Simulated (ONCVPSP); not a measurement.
## Cutoff test, Cf, ONCV

- Element: Cf (Z = 98)
- Generator: ONCVPSP 4.0.1
- Type: optimised norm-conserving Vanderbilt (ONCV)
- Functional: PBE
- Relativity: scalar-relativistic
- Frozen core: [Xe] 4f14 5d10
- Valence charge: 20
- Reference configuration: 5f10 6s2 6p6 7s1 7p1
- Partial waves: 6s+7s: rc 2.35 bohr, ncon 4, nbas 8, qcut 5.5 1/bohr, 3 projectors, debl 2.8 Ha; 6p+7p: rc 2.80 bohr, ncon 4, nbas 8, qcut 4.1 1/bohr, 2 projectors; d scattering state at 0.12 Ha: rc 2.60 bohr, ncon 4, nbas 7, qcut 4.2 1/bohr, 2 projectors, debl 3.3 Ha; 5f: rc 1.55 bohr, ncon 5, nbas 10, qcut 10.3 1/bohr, 2 projectors, debl 1 Ha
- Local potential: polynomial inside 1.40 bohr (lpopt 4, dvloc0 0 Ha)
- Core correction: Teter function, fcfact 3.25, rcfact 1.25

In the d channel the program set the typed energies aside and used 0.050, 3.350 Ha.

**Question.** For each optimised wave give the share of its norm inside rc, the residual kinetic energy above qcut (Ha) and the cutoffs (Ha) for errors of 10, 1, 0.1 and 0.01 mHa per electron.

**Answer.**

| wave | norm inside rc | residual KE | 10 mHa | 1 mHa | 0.1 mHa | 0.01 mHa |
| --- | --- | --- | --- | --- | --- | --- |
| 6s | 0.982 | 8.4e-07 | 6.3 | 9.6 | 11.8 | 13.5 |
| 7s | 0.106 | 2.7e-06 | 3.0 | 9.3 | 12.0 | 14.0 |
| s projector 3 | 0.138 | 1.6e-04 | 9.6 | 13.0 | 17.0 | 35.4 |
| 6p | 0.961 | 7.9e-06 | 4.7 | 6.2 | 7.2 | 8.8 |
| 7p | 0.039 | 9.5e-07 | 2.9 | 4.6 | 5.9 | 7.0 |
| d projector 1 | 0.085 | 1.4e-06 | 3.0 | 4.9 | 6.5 | 7.8 |
| d projector 2 | 0.175 | 1.1e-04 | 6.5 | 7.3 | 9.9 | 32.7 |
| 5f | 0.794 | 1.3e-04 | 41.5 | 47.8 | 54.9 | 163.1 |
| f projector 2 | 0.071 | 3.8e-05 | 36.3 | 44.6 | 50.7 | 68.2 |

The occupied waves need 48 Ha and 55 Ha for 1 and 0.1 mHa.

Cost: the ONCVPSP run behind this took 13 s (wall time) on one thread (processor not recorded).
